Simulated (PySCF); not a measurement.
Isomers of C5H11NO, mass 101.084 u with the commonest isotopes. Level of theory: PySCF, PBE0-D3(BJ)/def2-SVP geometry optimisation, gas phase. One conformer each, none proved a minimum here; rigid rotors.

Question: Order these by radius of gyration √(Σ m r²/M), largest first.
A. `[CH3:1][CH2:2][C:3](=[O:4])[N:5]([CH3:6])[CH3:7]` with C1–C2–C3–O4 -1°
B. `[CH3:1][N:2]1[CH2:3][CH2:4][O:5][CH2:6][CH2:7]1` with C1–N2–C3–C4 177°, N2–C3–C4–O5 56°, C3–C4–O5–C6 -58°, C4–O5–C6–C7 58°
C. `[CH3:1][CH2:2][CH2:3][NH:4][C:5]([CH3:6])=[O:7]` with C1–C2–C3–N4 61°, C2–C3–N4–C5 -111°, C3–N4–C5–C6 178°

Answer: C (1.987 Å), A (1.924 Å), B (1.737 Å).

Question: Order these by rotational constant B, smallest first.
A. `[CH3:1][CH2:2][C:3](=[O:4])[N:5]([CH3:6])[CH3:7]` with C1–C2–C3–O4 -1°
B. `[CH3:1][CH2:2][CH2:3][NH:4][C:5]([CH3:6])=[O:7]` with C1–C2–C3–N4 61°, C2–C3–N4–C5 -111°, C3–N4–C5–C6 178°
C. `[CH3:1][N:2]1[CH2:3][CH2:4][O:5][CH2:6][CH2:7]1` with C1–N2–C3–C4 177°, N2–C3–C4–O5 56°, C3–C4–O5–C6 -58°, C4–O5–C6–C7 58°

Answer: B (1491 MHz), A (1859 MHz), C (2361 MHz).

Question: Order these by out-of-plane moment Σ m c² = (Ia + Ib − Ic)/2, smallest first.
A. `[CH3:1][CH2:2][C:3](=[O:4])[N:5]([CH3:6])[CH3:7]` with C1–C2–C3–O4 -1°
B. `[CH3:1][CH2:2][CH2:3][NH:4][C:5]([CH3:6])=[O:7]` with C1–C2–C3–N4 61°, C2–C3–N4–C5 -111°, C3–N4–C5–C6 178°
C. `[CH3:1][N:2]1[CH2:3][CH2:4][O:5][CH2:6][CH2:7]1` with C1–N2–C3–C4 177°, N2–C3–C4–O5 56°, C3–C4–O5–C6 -58°, C4–O5–C6–C7 58°

Answer: A (6.34 u·Å²), C (12.88 u·Å²), B (48.77 u·Å²).

```tsv
SMILES	point group	Ia (u·Å²)	Ib (u·Å²)	Ic (u·Å²)	κ	μa (D)	μb (D)	μc (D)
CCC(=O)N(C)C	near Cs	108.51	271.83	367.66	-0.70	1.78	3.20	0.00
CCCNC(C)=O	C1	108.95	339.00	350.41	-0.97	0.85	2.37	2.56
CN1CCOCC1	Cs	103.79	214.07	292.11	-0.60	1.28	0.00	0.21
```

Time and hardware: 3 timed runs behind this (PBE0-D3(BJ)/def2-SVP geometry optimisation; inputs of 18 atoms) took 49 to 73 s of wall time each, on one thread of Intel Xeon Platinum 8488C (where recorded). Some hosts were shared, so the times are rough.
